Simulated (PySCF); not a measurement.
The aim was a calculation of C4H9 (SMILES [CH2-]C(C)C), charge -1, singlet, geometry from GFN2-xTB (in this run its highest filled SCF level lies above zero, so its values depend strongly on the basis, on diffuse functions most of all) with M062X/def2-SV(P) (PySCF).

PySCF was given this input:
```python
from pyscf import gto, scf, dft

mol = gto.Mole()
mol.atom = '''
    C     0.00360706    0.07275878    0.35852744
    H     0.01413019   -0.02455558    1.49184561
    C     0.00197210    1.48905250   -0.21294948
    H    -0.87836911    2.02265113    0.26479170
    H     0.89409793    2.01789160    0.24792523
    C     1.24251803   -0.68650164   -0.13018073
    H     1.27251834   -0.67330054   -1.21910898
    H     2.14853428   -0.20354655    0.23586489
    H     1.24765967   -1.73021109    0.20964392
    C    -1.24843893   -0.67981278   -0.10647724
    H    -1.29908454   -0.66639513   -1.19463808
    H    -1.25271749   -1.72349693    0.23343705
    H    -2.14471882   -0.19201806    0.27671870
'''
mol.basis = 'def2-sv(p)'
mol.charge = -1
mol.verbose = 4
mol.build()

mf = dft.RKS(mol)
mf.xc = 'm062x'
mf.kernel
print('E =', mf.e_tot)
```

It wrote (shortened):

```
PySCF version 2.14.0

[INPUT] verbose = 4
[INPUT] num. atoms = 13
[INPUT] num. electrons = 34
[INPUT] charge = -1
[INPUT] spin (= nelec alpha-beta = 2S) = 0
[INPUT] symmetry False subgroup None
[INPUT] Mole.unit = angstrom
[INPUT] Symbol           X                Y                Z      unit          X                Y                Z       unit  Magmom
[INPUT]  1 C      0.003607060000   0.072758780000   0.358527440000 AA    0.006816355515   0.137494167357   0.677518669741 Bohr   0.0
[INPUT]  2 H      0.014130190000  -0.024555580000   1.491845610000 AA    0.026702189188  -0.046403321030   2.819179623035 Bohr   0.0
[INPUT]  3 C      0.001972100000   1.489052500000  -0.212949480000 AA    0.003726728890   2.813901410099  -0.402416195569 Bohr   0.0
[INPUT]  4 H     -0.878369110000   2.022651130000   0.264791700000 AA   -1.659877054178   3.822256681242   0.500383793058 Bohr   0.0
[INPUT]  5 H      0.894097930000   2.017891600000   0.247925230000 AA    1.689600216241   3.813262473060   0.468510784070 Bohr   0.0
[INPUT]  6 C      1.242518030000  -0.686501640000  -0.130180730000 AA    2.348018781534  -1.297300083665  -0.246005926396 Bohr   0.0
[INPUT]  7 H      1.272518340000  -0.673300540000  -1.219108980000 AA    2.404711151086  -1.272353620122  -2.303782088198 Bohr   0.0
[INPUT]  8 H      2.148534280000  -0.203546550000   0.235864890000 AA    4.060141358440  -0.384647233100   0.445720044501 Bohr   0.0
[INPUT]  9 H      1.247659670000  -1.730211090000   0.209643920000 AA    2.357735072965  -3.269625097785   0.396169592480 Bohr   0.0
[INPUT] 10 C     -1.248438930000  -0.679812780000  -0.106477240000 AA   -2.359207660945  -1.284659970179  -0.201212822100 Bohr   0.0
[INPUT] 11 H     -1.299084540000  -0.666395130000  -1.194638080000 AA   -2.454913993257  -1.259304286444  -2.257538789176 Bohr   0.0
[INPUT] 12 H     -1.252717490000  -1.723496930000   0.233437050000 AA   -2.367292967553  -3.256937174229   0.441132091826 Bohr   0.0
[INPUT] 13 H     -2.144718820000  -0.192018060000   0.276718700000 AA   -4.052931184000  -0.362861544370   0.522922556546 Bohr   0.0

nuclear repulsion = 126.185880046249
number of shells = 42
number of NR pGTOs = 132
number of NR cGTOs = 74
basis = def2-sv(p)
ecp = {}
E = 0
```

Problem. Diagnose this run.

Solution. mf.kernel was named but not called. No SCF is run; the script ends without an error and prints an energy of 0. Mend: mf.kernel().
```diff
 mf.xc = 'm062x'
-mf.kernel
-print('E =', mf.e_tot)
+mf.kernel()
```
The mended run converges to -157.52784 Eh.
